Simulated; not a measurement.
Geometry optimisation, DFT PBE-D3(BJ), scalar-relativistic, plane waves, PAW.

Input file:

```yaml
crystal:
  lattice:
    - [6.69433, 0.0, 0.0]
    - [0.0, 6.69433, 0.0]
    - [0.0, 0.0, 6.69433]
  atoms:
    - { symbol: O, position: [0.5223824, 0.7515825, 0.1056387] }
    - { symbol: H, position: [0.5327848, 0.8660724, 0.0177898] }
    - { symbol: H, position: [0.538275, 0.6381135, 0.0172884] }
    - { symbol: O, position: [0.0049673, 0.8383867, 0.2185229] }
    - { symbol: H, position: [0.1155719, 0.9314218, 0.2118392] }
    - { symbol: H, position: [-0.0901006, 0.9032725, 0.3061899] }
    - { symbol: O, position: [0.4351934, 0.7203318, 0.5561818] }
    - { symbol: H, position: [0.2926718, 0.7059074, 0.5765072] }
    - { symbol: H, position: [0.4465189, 0.8335033, 0.466753] }
    - { symbol: O, position: [0.9421888, 0.1355991, 0.7709772] }
    - { symbol: H, position: [0.8382455, 0.2310035, 0.80303] }
    - { symbol: H, position: [0.9830924, 0.083822, 0.8997389] }
    - { symbol: O, position: [0.7890831, 0.4003074, 0.4606754] }
    - { symbol: H, position: [0.7608915, 0.4846403, 0.3465405] }
    - { symbol: H, position: [0.7964969, 0.267068, 0.404766] }
    - { symbol: O, position: [0.3836544, 0.1958334, 0.8144992] }
    - { symbol: H, position: [0.3641113, 0.3162176, 0.8923407] }
    - { symbol: H, position: [0.3891356, 0.0905696, 0.9136105] }
    - { symbol: O, position: [0.3978271, 0.2572308, 0.2685451] }
    - { symbol: H, position: [0.4251224, 0.183394, 0.3899398] }
    - { symbol: H, position: [0.4524761, 0.3886627, 0.294482] }
    - { symbol: O, position: [0.8642456, 0.5554835, 0.8932635] }
    - { symbol: H, position: [0.8843469, 0.53164, 0.7519801] }
    - { symbol: H, position: [0.9724631, 0.6444204, 0.9294956] }
    - { symbol: S, position: [0.1353351, 0.4960185, 0.3891946] }
    - { symbol: H, position: [0.2687021, 0.6059929, 0.2884247] }
    - { symbol: H, position: [0.0353964, 0.4444272, 0.2237066] }
basis:
  ecutwfc: 420.0
kpoints:
  mp_grid: { grid: [1, 1, 1] }
hamiltonian:
  xc: pbe
  dispersion: d3bj
scf:
  occupations: { method: fermi_dirac, width: 0.02 }
  lower_state_search: "off"
relax:
  f_tol: 0.3
  max_steps: 15
  adjacent_minimum: "off"
```

Launched with:

```bash
$ dft run input.yaml --threads 1 --pin off --max-ram 3072MiB --backend cpu --events-out ev --progress --plain --runs-dir out
```

Question: Where does it end, and by what steps?

Answer: It did not converge within its limit. Limits of this set-up: coarse k mesh. After 14 steps the energy has fallen by 4.364 eV; H24 moved furthest, 1.28 Å.

| step | energy less start (eV) | largest force component (eV/Å) | accepted |
| --- | --- | --- | --- |
| 0 | 0.0000 | 1.698 | yes |
| 1 | -0.8401 | 1.338 | yes |
| 2 | -1.3882 | 1.682 | yes |
| 3 | -1.9095 | 1.487 | yes |
| 4 | -2.3787 | 1.480 | yes |
| 5 | -2.7319 | 1.230 | yes |
| 6 | -3.0706 | 0.912 | yes |
| 7 | -3.3365 | 0.748 | yes |
| 8 | -3.5561 | 0.711 | yes |
| 9 | -3.7583 | 0.621 | yes |
| 10 | -3.9261 | 0.523 | yes |
| 11 | -4.0741 | 0.477 | yes |
| 12 | -4.1960 | 0.526 | yes |
| 13 | -4.2793 | 0.305 | yes |
| 14 | -4.3641 | 0.347 | yes |

```xyz
27
Lattice="6.6943 0.0000 0.0000 0.0000 6.6943 0.0000 0.0000 0.0000 6.6943" Properties=species:S:1:pos:R:3
O 4.108 4.904 1.292
H 3.875 5.854 1.306
H 4.562 4.692 0.423
O 0.302 6.707 1.048
H 1.182 6.788 1.480
H -0.093 5.922 1.471
O 2.448 5.182 4.586
H 1.622 5.003 4.093
H 3.162 4.798 4.027
O 6.039 0.087 5.188
H 5.190 0.572 5.176
H 6.416 0.245 6.086
O 4.764 3.242 3.380
H 4.632 3.827 2.590
H 4.485 2.357 3.078
O 3.283 1.064 4.937
H 2.723 1.752 5.332
H 2.806 0.202 5.047
O 2.891 0.737 2.131
H 2.923 0.750 3.116
H 2.459 1.601 1.925
O 5.609 4.208 5.888
H 5.278 3.726 5.098
H 5.796 5.123 5.539
S 1.200 3.441 1.975
H 2.204 4.115 1.345
H 0.379 3.478 0.891
```

The run took 24 s on 1 thread of Arm Neoverse V2, on a shared host, peak memory 0.34 GiB.
